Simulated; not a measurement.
## Match the barriers

Saddle point of CH5AlOS, closed shell (CH₅AlOS ([CH3][Al]([OH])[SH]) → CH₃AlS ([CH3][Al][S]) + H₂O (still joined by a long Al–O bond); bonds formed: O2–H4; bonds broken: S3–H4; bonds weakened to dative contacts: Al1–O2), PBE0-D4/def2-TZVP structure:

```xyz
9
angstrom
Al -0.3534 -0.0018 -0.4737
O -0.5352 -1.6256 0.4265
S -1.9803 -0.5283 -1.6620
H -1.4216 -1.6107 -0.3305
C 1.0536 1.2016 0.0857
H -0.7827 -1.7647 1.3458
H 0.8833 1.5591 1.1054
H 1.1124 2.0726 -0.5699
H 2.0239 0.6978 0.0726
```

Basis: def2-TZVPP, with def2-QZVPP for the basis limit; cores frozen in the correlated methods. Extrapolation: Hartree–Fock as exp(−7.88 √X), correlation as X^−2.97. Four methods, as single points on the PBE0-D4 structures, gave these electronic barriers from the start structure: 30.09, 33.40, 37.90, 47.75 kcal/mol.

Question: The methods were, in alphabetical order, CCSD(T), HF, PBE-D4, PBE0-D4. Which gave which? (Judge from chemistry; the calculation decides.)

Answer: The calculation gives: PBE-D4 30.09; PBE0-D4 33.40; CCSD(T) 37.90; HF 47.75 kcal/mol. For comparison, CCSD(T) at an estimated basis limit (MP2 extrapolated from triple and quadruple zeta, plus CCSD(T) − MP2 in triple zeta) gives 37.16 kcal/mol.

No T1 diagnostic of these runs exceeds 0.015.

Labels in which every atom is bracketed show which atoms are joined, not bond orders.

For scale, one of the runs: CCSD(T)/def2-TZVPP, 216 basis functions, launched by `dft run in.yaml --threads 4 --pin off --events-out ev --progress --plain --max-ram 9574MiB`. Hardware: 4 CPU threads of an Intel Xeon Platinum 8488C, shared host. Wall time 55 s; peak host memory 3 GiB.
